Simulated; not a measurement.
Results of a calculation; reference values are marked as such.
Db+, configuration [Rn] 5f14 6d2 7s2. Code: a radial shooting solver on a logarithmic mesh with Libxc functionals. Model: scalar-relativistic Kohn-Sham, PBE, spin-polarised, spherical densities, point nucleus; open shells are filled with parallel spins first (spin-orbit coupling, left out, can overturn this in heavy ions).

Unscreened Slater integrals over Kohn-Sham orbitals (eV). They are taken over the spin-up orbitals. Empty in this configuration: 7p.

F0(6d,6d): 10.848
F2(6d,6d): 5.6530
F4(6d,6d): 3.7204
F0(6d,7s): 9.3684
G2(6d,7s): 3.7345
F0(6d,5f): 13.791
F2(6d,5f): 3.8548
F4(6d,5f): 1.8957
G1(6d,5f): 1.6452
G3(6d,5f): 1.3242
G5(6d,5f): 1.0234
F0(6d,6p): 12.922
F2(6d,6p): 5.9267
G1(6d,6p): 6.3689
G3(6d,6p): 3.9698
F0(6d,7p): 7.2022
F2(6d,7p): 2.7576
G1(6d,7p): 1.7849
G3(6d,7p): 1.3111
F0(7s,7s): 8.5485
F0(7s,5f): 10.869
G3(7s,5f): 0.51575
F0(7s,6p): 10.396
G1(7s,6p): 1.2017
F0(7s,7p): 6.8851
G1(7s,7p): 3.5574
F0(5f,5f): 27.452
F2(5f,5f): 13.741
F4(5f,5f): 9.0414
F6(5f,5f): 6.6689
F0(5f,6p): 20.169
F2(5f,6p): 8.3694
G2(5f,6p): 4.7626
G4(5f,6p): 3.6191
F0(5f,7p): 7.8493
F2(5f,7p): 1.0770
G2(5f,7p): 0.26749
G4(5f,7p): 0.23789
F0(6p,6p): 17.358
F2(6p,6p): 9.4900
F0(6p,7p): 7.6231
F2(6p,7p): 1.7292
G0(6p,7p): 0.29358
G2(6p,7p): 0.40581
F0(7p,7p): 6.0308
F2(7p,7p): 3.2969

Derived for the open shells (J is the average intra-shell exchange parameter used in DFT+U). 6d: Racah B = F2/49 - 5 F4/441 = 0.07319 eV, C = 35 F4/441 = 0.2953 eV, C/B = 4.03, F4/F2 = 0.658, J = (F2 + F4)/14 = 0.6695 eV.

The calculation behind this took 0.47 s of wall time on one thread (processor not recorded).
